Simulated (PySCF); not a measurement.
Cost against size for one kind of job: GIAO PBE0/pcSseg-1 NMR shielding, non-relativistic, gas phase in PySCF; work: shieldings, ring-centre shieldings, charges and field gradients. Hardware: one thread, Arm Neoverse N1 (aarch64), no GPU (shared host). The host was shared with other jobs, so the times are rough. Peak memory is the resident size of the whole Python process, interpreter and libraries included.

```tsv
species (SMILES)	atoms	electrons	basis functions	SCF cycles	wall time	peak memory
C=C1CN([SiH3])C1=C	16	60	171	13	42 s	0.77 GiB
C#C[C@@H]1CC[Si@@H]1N	16	60	171	14	42 s	0.82 GiB
C#C[C@H]1CN[SiH2]C1	16	60	171	14	?	?
F/C1=C/OC[O][GeH2][CH2]C1	18	96	222	12	88 s	0.94 GiB
CC[C@@H]1C[C@@H]2C=C[C@@]1(F)C2	23	76	235	14	1.7 min	1.1 GiB
```

Q: Estimate the withheld figures.

A: `C#C[C@H]1CN[SiH2]C1`: 43 s, 0.81 GiB.

Q: Which species took longest, and how many times the shortest run?

A: `CC[C@@H]1C[C@@H]2C=C[C@@]1(F)C2`, at 1.7 min: about 2.4 times the shortest (42 s).
